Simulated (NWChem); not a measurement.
```tsv
	SMILES	formula	geometry optimised at
A	Cl[SiH](Cl)Cl	SiHCl3	PBE0/def2-SVP
B	FS(F)(F)F	SF4	PBE0/def2-SVP
C	C(C)F	C2H5F	PBE0/def2-SVP
D	CC(Br)Br	C2H4Br2	PBE0/def2-SVP
```

**Question.** Rank by dipole moment, lowest first, as NWChem gives it at B3LYP/STO-3G.

**Answer.** B (0.48 D), C (0.95 D), D (1.67 D), A (2.09 D)
